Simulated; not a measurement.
The numbers below are computed, except where a source is named.
The chlorine ion Cl3+, configuration [Ne] 3s2 3p2.

Level of theory: non-relativistic Kohn-Sham, LDA (Slater exchange, VWN5 correlation), spin-unpolarised, spherical densities, point nucleus (a radial shooting solver on a logarithmic mesh with Libxc functionals).

Energy parts (hartree):
| part | energy |
|---|---|
| total | -455.80007 |
| kinetic | 454.98548 |
| electron-nucleus | -1063.78240 |
| Hartree | 178.35721 |
| exchange-correlation | -25.36035 |

Orbitals (lengths in bohr, moments of r in powers of bohr):
orbital  occ.  eigenvalue (hartree)    <r^2>
1s          2             -102.0781  0.01129
2s          2             -10.83493   0.2374
2p          6              -8.69433   0.2062
3s          2              -2.15454    2.245
3p          2              -1.66181    2.665
3d          0              -0.96359    3.888
4s          0              -0.74492    11.99

The highest occupied level is 3p at -45.220 eV. Virial ratio -V/T = 2.00179. Summed over all electrons, <r^2> = 11.55 bohr^2, which gives a Langevin (diamagnetic) susceptibility term of -9.15 x 10^-6 cm^3/mol. The density falls to 0.001 e/bohr^3 at r = 3.05 bohr.

Time and hardware: the run behind this took 0.08 s of wall time on one thread (processor not recorded).
